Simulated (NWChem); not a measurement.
```tsv
	SMILES	formula	geometry optimised at
A	C=C/C(F)=C/F	C4H4F2	PBE0/def2-SVP
B	O=C1CCC1	C4H6O	B3LYP/6-31G* (spherical d)
C	C=COC	C3H6O	PBE0/def2-SVP
D	OC1CC1	C3H6O	PBE0/def2-SVP
```

Question: Rank by dipole moment, lowest first, as NWChem gives it at B3LYP/def2-SVP. Flexible species stand in one conformer each, which need not be the lowest.

Answer: D (1.46 D), C (1.77 D), A (2.16 D), B (2.71 D)
